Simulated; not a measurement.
One change: `[AlH2][O]C=S` becomes `S=COCS`.

PBE0-D4/def2-TZVP geometries, multiplicity 1. Each molecule was computed in one conformer, which needn't be the lowest.

```
                                          property  `[AlH2][O]C=S`
               HOMO energy (B3LYP/def2-TZVPP) / eV           -6.29
                LUMO energy (PBE0/def2-TZVPP) / eV           -2.03
size of the dipole moment (ωB97M-V/def2-TZVPP) / D            3.73
               HOMO–LUMO gap (PBE/def2-TZVPP) / eV            2.47
  size of the dipole moment (B3LYP/def2-TZVPP) / D            3.68
                 LUMO energy (PBE/def2-TZVPP) / eV           -2.86
```

(1) What does the change do to each property? (Estimate.)

Answers

(1) The program gave:
```
                                          property  `S=COCS`  shift
               HOMO energy (B3LYP/def2-TZVPP) / eV     -6.43  -0.14
                LUMO energy (PBE0/def2-TZVPP) / eV     -1.71   0.32
size of the dipole moment (ωB97M-V/def2-TZVPP) / D      3.35  -0.38
               HOMO–LUMO gap (PBE/def2-TZVPP) / eV      2.82   0.35
  size of the dipole moment (B3LYP/def2-TZVPP) / D      3.33  -0.35
                 LUMO energy (PBE/def2-TZVPP) / eV     -2.63   0.23
```

With PBE0 the HOMO falls by 0.15 eV and the LUMO rises by 0.32 eV, so the gap widens by about 0.47 eV. PBE moves the HOMO by -0.11 eV and ωB97M-V by -0.14 eV. Dipoles are sizes alone; their direction can turn.

B3LYP here is the variant with VWN-RPA as its local correlation; programs differ in this.

Positive LUMOs are unbound, so they and the gaps depend on the basis.

Wall times of runs on species here (7 to 9 atoms): PBE0-D4/def2-TZVPP single point (2 runs), 1.1 to 1.8 s each on 2 to 4 threads; B97M-V/def2-TZVPP single point, 2.8 s on 2 threads; wB97M-V/def2-TZVPP single point (2 runs), 3.5 to 5.5 s each on 2 to 4 threads; PBE0-D4/def2-TZVP relaxation (2 runs), 11 to 17 s each on 2 to 4 threads; PBE0-D4/def2-TZVP vibrational analysis, 33 s on 2 threads. They ran on AMD EPYC 9R45 or Intel Xeon Platinum 8488C. The hosts were shared with other jobs. The program was a development build.
